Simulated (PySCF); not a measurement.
Computed magnetic data of one metal complex (SC-NEVPT2 in the d shell, PySCF, with spin-orbit coupling):

```csv
T / K,χT / cm³ K mol⁻¹,μeff / μB
2,1.803,3.80
5,1.820,3.81
10,1.823,3.82
20,1.825,3.82
30,1.826,3.82
50,1.827,3.82
75,1.829,3.83
100,1.831,3.83
150,1.835,3.83
200,1.839,3.83
250,1.843,3.84
300,1.847,3.84
```

Powder magnetisation at 2 K: 0.78 μB at 0.5 T, 1.44 μB at 1 T, 2.26 μB at 2 T, 2.63 μB at 3 T, 2.88 μB at 5 T, 2.94 μB at 7 T.

Task: Which of these complexes, all computed at model or optimised geometries, gave the data?
A. [V(NH3)6]2+ (d3, octahedral)
B. [Cr(NH3)5]3+ (d3, square pyramidal)
C. VI2 (d3, linear)
D. [Co(NCO)4]2- (d7, tetrahedral)

Result: B. [Cr(NH3)5]3+ (d3, square pyramidal) has NEVPT2: 2S+1 = 4, 3.84 μB at 300 K, 3.82 μB at 10 K, 2.94 μB at 7 T. The others: [V(NH3)6]2+ (d3, octahedral) has NEVPT2: 2S+1 = 4, 3.86 μB at 300 K, 3.83 μB at 10 K, 2.95 μB at 7 T; VI2 (d3, linear) has NEVPT2: 2S+1 = 4, 3.80 μB at 300 K, 3.02 μB at 10 K, 1.80 μB at 7 T; [Co(NCO)4]2- (d7, tetrahedral) has NEVPT2: 2S+1 = 4, 4.48 μB at 300 K, 4.38 μB at 10 K, 3.38 μB at 7 T.

On [Cr(NH3)5]3+: The geometry optimisation stopped short of its thresholds.

Cost: 4 timed runs behind this (inputs of 3 to 25 atoms) needed 11 to 27 s of wall time each, on one thread of various Arm Neoverse and Intel Xeon processors. The hosts were shared, so the times are rough.
